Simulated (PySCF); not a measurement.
Polarisability of [WCl(CO)5]-

Compound: [WCl(CO)5]-, C5ClO5W (charge -1 and singlet state).
Structure used (PBE0-D3(BJ)/def2-SVP), in Å, numbered top down from 1:
```xyz
12
C5ClO5W angstrom
W      0.0086   -0.0057    0.2094
Cl    -0.0074   -0.0250    2.7765
C      0.0196    0.0008   -1.7664
O      0.0263    0.0016   -2.9324
C      2.0670    0.0051    0.2281
O      3.2176    0.0094    0.2029
C     -2.0492   -0.0187    0.2078
O     -3.1997   -0.0259    0.1738
C     -0.0033    2.0517    0.2483
O     -0.0085    3.2024    0.2471
C      0.0198   -2.0640    0.2331
O      0.0247   -3.2146    0.2228
```

Level: PBE0/def2-SVPD (PySCF), static field, nuclei fixed, core orbitals frozen in the response. The polarisability tensor in these axes (au):

```
x   160.06   0.02  -0.02
y     0.02 159.90  -0.01
z    -0.02  -0.01 147.28
```

Question: Diagonalise the tensor; give its mean and Δα, where Δα² is half the sum of the squared differences of the eigenvalues.

Answer: Principal values 147.28, 159.89 and 160.06 au; mean 155.75 au = 23.08 Å³ = 25.68 × 10⁻⁴⁰ C²·m²/J; Δα = 12.70 au (8 % of the mean).

Question: Rayleigh depolarisation ratio (linearly polarised light, static tensor)?

Answer: ρ = 3Δα²/(45ᾱ² + 4Δα²) = 483.6/(1091565 + 644.8) = 0.000443.

Question: Sum over states: ᾱ = Σ f/ω², ω in Eh. What share falls to these 10 lowest TDDFT singlets (eV, f)? 2.85, 0.0088; 2.86, 0.0088; 3.05, 0.0000; 3.08, 0.0000; 3.23, 0.0009; 3.25, 0.0055; 3.43, 0.0000; 3.68, 0.0014; 3.68, 0.0012; 4.25, 0.0000.

Answer: They add up to 2.19 au, 1.4 % of the 155.75 au; the largest single term is 0.80 au, from the state at 2.85 eV. Terms in order: 0.80, 0.80, 0.00, 0.00, 0.06, 0.39, 0.00, 0.08, 0.07, 0.00 au. Higher excitations give the rest. The strengths listed sum to 0.027.

Isolated species at its PBE0-D3(BJ)/def2-SVP geometry, gas phase. Atoms past krypton carry effective core potentials; spin–orbit coupling is left out. The geometry's basis has no diffuse functions.

The run behind these numbers computed excited states as well. On Arm Neoverse V2, one thread, shared host, this took 99 s wall (with the writing of density and orbital grids) and 1.4 GiB of memory at its peak.
